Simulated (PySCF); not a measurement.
# Inner-shell spinors of the heavy atoms in `[O+]#[C-]->[Ru+]1234([Cl])(<-[C-]#[O+])<-[cH]5[cH]->1[cH]->2[cH-]->3[cH]->45`, C7H5ClO2Ru

Geometry:
```csv
atom,x (Å),y (Å),z (Å)
Ru1,-0.126,-0.110,-0.708
C2,-1.092,0.143,1.307
C3,-0.113,1.172,1.085
C4,1.160,0.548,0.957
C5,0.978,-0.870,1.100
C6,-0.407,-1.101,1.311
H7,-2.161,0.287,1.453
H8,-0.304,2.243,1.049
H9,2.109,1.060,0.807
H10,1.756,-1.630,1.060
H11,-0.879,-2.080,1.381
C12,1.199,-0.160,-2.020
O13,2.038,-0.186,-2.797
C14,-1.189,0.982,-1.782
O15,-1.853,1.666,-2.413
Cl16,-1.152,-1.999,-1.723
```

Level of theory for the core levels: PBE0/pcSseg-1 (x2c-TZVPall-2c with s functions decontracted on Ru, pcSseg-1 with s functions decontracted on Cl), isolated molecule, finite nuclei, structure from PBE0-D3(BJ)/def2-SVP (PySCF 2.14.0).

Spinor energies are not binding energies: they lack relaxation and carry the functional's self-interaction error, while the splittings of deep shells compare well with spectra.

Problem. List the spinor energies −ε of Ru1 between 25 eV and 9 keV with their spin–orbit splittings (two-component X2C with spin–orbit coupling (screened-nuclear two-electron part)).

Solution. 
```json
{"shell": "2s", "−ε (eV)": "3183.6", "splitting (eV)": ""}
{"shell": "2p1/2", "−ε (eV)": "2939.3", "splitting (eV)": "130.68"}
{"shell": "2p3/2", "−ε (eV)": "2808.6", "splitting (eV)": ""}
{"shell": "3s", "−ε (eV)": "571.2", "splitting (eV)": ""}
{"shell": "3p1/2", "−ε (eV)": "476.2", "splitting (eV)": "22.47"}
{"shell": "3p3/2", "−ε (eV)": "453.7", "splitting (eV)": ""}
{"shell": "3d3/2", "−ε (eV)": "285.73", "splitting (eV)": "4.29"}
{"shell": "3d5/2", "−ε (eV)": "281.44", "splitting (eV)": ""}
{"shell": "4s", "−ε (eV)": "82.92", "splitting (eV)": ""}
{"shell": "4p1/2", "−ε (eV)": "54.09", "splitting (eV)": "3.51"}
{"shell": "4p3/2", "−ε (eV)": "50.58", "splitting (eV)": ""}
```

The PySCF run behind this (16 atoms in its input) needed 5.7 min of wall time on one thread of AMD EPYC 9B45, with a peak memory of 2.2 GiB. The host was shared, so the time is rough.
